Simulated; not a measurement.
A set of 12 reactions (hydrolysis), with CCSD(T)/CBS values in kJ/mol:

| reaction | ΔE |
| --- | --- |
| `BCC(B)O` + H₂O → `BC(O)O` + `BC` | 17.6 |
| `[SiH3][SiH2][N]1[CH2][AlH]1` + H₂O → `O[SiH3]` + `[SiH3][N]1[CH2][AlH]1` | -82.4 |
| `O=C(O)[SiH2][SeH]` + H₂O → `O=C(O)O` + `[SiH3][SeH]` | -7.7 |
| `FC([SiH3])CBr` + H₂O → `OCC(F)[SiH3]` + HBr | 29.5 |
| `[SH][Ge][Cl]` + H₂O → `[OH][Ge][SH]` + HCl | 37.6 |
| `N/C=C(/F)S` + H₂O → `N/C=C(\O)F` + H₂S | 22.5 |
| `CB(S)CF` + H₂O → `CB(O)S` + `CF` | -117.0 |
| `BCC#C` + H₂O → `C#CCO` + BH₃ | 108.8 |
| `C/C=N/CF` + H₂O → `O/C=N/CF` + CH₄ | -19.5 |
| `O=C(O)C(F)(F)F` + H₂O → `OC(F)(F)F` + `O=CO` | -22.4 |
| `CB(C)C[SiH3]` + H₂O → `CB(C)O` + `C[SiH3]` | -119.4 |
| `NCC[SiH2]F` + H₂O → `NCCO` + `F[SiH3]` | 85.5 |

Isolated molecules relaxed with PBE0-D4/def2-TZVP; ΔE leaves out vibrations. CCSD(T)/CBS adds triple-zeta CCSD(T) − MP2 to the extrapolated MP2 energy (def2 sets, frozen cores). This one scheme is used for every species. Double bonds are as drawn, so ΔE can hold a change between cis and trans. DFT in def2-TZVPP. B3LYP here is the variant with VWN-RPA as its local correlation; programs differ in this. For Br, Ge, Se outer-core shells are correlated without core-valence functions, which leaves a few kJ/mol of doubt a bond. Scalar relativity is left out up to krypton. Each species was taken in one conformer, which may not be the lowest. Close contacts that the SMILES don't draw, and that count in the energies: O···B 1.66 Å in `BC(O)O`.

Q: Give the mean, mean absolute and largest difference (level minus CCSD(T)/CBS, kJ/mol) for: PBE-D4, r2SCAN-D4, PBE0-D4, B3LYP-D4, PBE, r2SCAN, PBE0, HF/def2-TZVPP, MP2/def2-TZVPP, CCSD/def2-TZVPP, CCSD(T)/def2-TZVPP, HF/def2-QZVPP, HF/CBS(def2), MP2/CBS(def2). (Estimate.)

A: The calculation gave: 
| level | mean | mean absolute | largest |
| --- | --- | --- | --- |
| PBE-D4 | -3.3 | 7.7 | -25.0 |
| r2SCAN-D4 | -8.0 | 8.3 | -21.6 |
| PBE0-D4 | -3.8 | 7.0 | -15.1 |
| B3LYP-D4 | -6.8 | 7.1 | -15.0 |
| PBE | -6.9 | 9.6 | -29.8 |
| r2SCAN | -9.1 | 9.1 | -23.1 |
| PBE0 | -7.1 | 9.1 | -19.7 |
| HF/def2-TZVPP | -19.6 | 20.9 | -40.1 |
| MP2/def2-TZVPP | -2.5 | 3.6 | -9.4 |
| CCSD/def2-TZVPP | -7.2 | 7.2 | -12.9 |
| CCSD(T)/def2-TZVPP | -5.8 | 5.8 | -8.6 |
| HF/def2-QZVPP | -19.0 | 20.5 | -38.7 |
| HF/CBS(def2) | -18.9 | 20.5 | -38.6 |
| MP2/CBS(def2) | 3.3 | 4.6 | 9.8 |

The largest T1 diagnostic in the set is 0.016, for `O=CO` (customary mark 0.02).

CCSD(T)/CBS is a level of theory with its own doubt, and the functionals carry their triple-zeta basis error, so these figures describe this set and don't rank the functionals.

Wall-clock times of runs on species here (2 to 16 atoms): PBE-D4/def2-TZVPP single point (37 runs), 0.2 to 7.5 s each on 2 to 4 threads; B3LYP-D4/def2-TZVPP single point (37 runs), 0.25 to 14 s each on 2 to 4 threads; r2SCAN-D4/def2-TZVPP single point (37 runs), 0.45 to 9.1 s each on 2 to 4 threads; PBE0-D4/def2-TZVP relaxation (37 runs), 0.6 s to 2.8 min each on 2 to 4 threads, plus one NVIDIA H100 GPU for one of the runs; MP2/def2-QZVPP single point (24 runs), 3.5 to 42 s each on 2 to 4 threads, plus one NVIDIA H100 GPU for one of the runs; PBE0-D4/def2-TZVP vibrational analysis (31 runs), 0.8 s to 4.9 min each on 2 to 4 threads. They ran on various AMD EPYC, Arm Neoverse and Intel Xeon processors (where recorded). Some hosts and some GPUs were shared with other jobs. The program was a development build.
